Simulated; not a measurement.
Reactions of C3H8BCl, SMILES `BCCCCl`.

Isolated molecules relaxed with PBE0-D4/def2-TZVP; ΔE leaves out vibrations. CBS: MP2 limit from def2 TZ/QZ plus the TZ coupled-cluster correction, frozen cores. This one scheme is used for every species. Functionals use def2-TZVPP. B3LYP here is the variant with VWN-RPA as its local correlation; programs differ in this. Triplets are unrestricted, without spin–orbit coupling. def2 core potentials past Kr. For I outer-core shells are correlated without core-valence functions, which leaves a few kJ/mol of doubt a bond. One conformer a species, not always the lowest. Close contacts that the SMILES don't draw, and that count in the energies: Cl···B 2.30 Å in `CBC(C)Cl`.

```csv
reaction,CCSD(T)/CBS(def2) (kJ/mol)
`BCCCCl` + CH₃OH → `COCCCl` + `BC`,31
`BCCCCl` + `OC([SiH3])Cl` → `BC([SiH3])Cl` + `OCCCCl`,?
`BCCCCl` → `CBC(C)Cl`,-58
`BCCCCl` + `O1[SiH2]P1` → `B[SiH]1OP1` + `CCCCl`,3
`BCCCCl` → `BCCCl` + `[CH2]` (triplet),437
`BCCCCl` + `F[SiH]([SiH3])Cl` → `B[SiH]([SiH3])Cl` + `FCCCCl`,230
`BCCCCl` + NH₃ → `BCCN` + `CCl`,49
`BCCCCl` + HI → `BCCI` + `CCl`,?
`BCCCCl` + `CC[SiH3]` → `BC[SiH2]CC` + `CCCl`,-63
`BCCCCl` + `OCO` → `BCOCO` + `CCCl`,?
```

**Question.** Fill in the missing values. (Estimate.)

**Answer.** The program gave: `BCCCCl` + `OC([SiH3])Cl` → `BC([SiH3])Cl` + `OCCCCl`: -14.0 kJ/mol; `BCCCCl` + HI → `BCCI` + `CCl`: +5.8 kJ/mol; `BCCCCl` + `OCO` → `BCOCO` + `CCCl`: +43.2 kJ/mol.

Largest T1 diagnostic: 0.021, for `B[SiH]1OP1`.

Wall-clock times of runs on species here (2 to 16 atoms): PBE0-D4/def2-TZVPP single point (26 runs), 0.35 to 7.5 s each; CCSD(T)/def2-TZVPP single point (26 runs), 0.8 s to 21 min each. They ran on 2 to 4 threads of various AMD EPYC, Arm Neoverse and Intel Xeon processors (where recorded). Some hosts were shared, and the program was a development build.
